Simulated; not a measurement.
All-electron atom: Ce2+ in [Xe] 4f2.

Calculated with a radial shooting solver on a logarithmic mesh with Libxc functionals: Dirac Kohn-Sham, LDA (Slater exchange, Perdew-Wang correlation), spin-unpolarised, spherical densities, finite nucleus; open shells fill j = l - 1/2 first; Fermi nuclear charge, rms radius 4.8771 fm.

Energy parts (eV):
| part | energy |
|---|---|
| total | -241027.77 |
| kinetic | 258495.11 |
| electron-nucleus | -586872.14 |
| Hartree | 92885.18 |
| exchange-correlation | -5535.92 |

Orbitals (lengths in bohr, moments of r in powers of bohr; <r^-3> diverges for s and p1/2):
1s1/2: occ. 2; eigenvalue (eV) -40196.57
2s1/2: occ. 2; eigenvalue (eV) -6439.535
2p1/2: occ. 2; eigenvalue (eV) -6083.451
2p3/2: occ. 4; eigenvalue (eV) -5637.379; <r^-3> 7082
3s1/2: occ. 2; eigenvalue (eV) -1389.778
3p1/2: occ. 2; eigenvalue (eV) -1238.562
3p3/2: occ. 4; eigenvalue (eV) -1150.924; <r^-3> 1428
3d3/2: occ. 4; eigenvalue (eV) -885.4122; <r^-3> 234.5
3d5/2: occ. 6; eigenvalue (eV) -866.5630; <r^-3> 213.2
4s1/2: occ. 2; eigenvalue (eV) -285.3099
4p1/2: occ. 2; eigenvalue (eV) -229.2264
4p3/2: occ. 4; eigenvalue (eV) -210.4014; <r^-3> 307.4
4d3/2: occ. 4; eigenvalue (eV) -118.2620; <r^-3> 41.55
4d5/2: occ. 6; eigenvalue (eV) -114.9909; <r^-3> 37.39
4f5/2: occ. 2; eigenvalue (eV) -13.3210; <r^-3> 3.814
4f7/2: occ. 0; eigenvalue (eV) -13.0300; <r^-3> 3.693
5s1/2: occ. 2; eigenvalue (eV) -50.1519
5p1/2: occ. 2; eigenvalue (eV) -35.1784
5p3/2: occ. 4; eigenvalue (eV) -32.5459; <r^-3> 42.61

The highest occupied level is 4f5/2 at -13.321 eV. Summed over all electrons, <r^2> = 43.28 bohr^2, which gives a Langevin (diamagnetic) susceptibility term of -34.3 x 10^-6 cm^3/mol.

Cost: the run behind this took 0.18 s on one thread (processor not recorded).
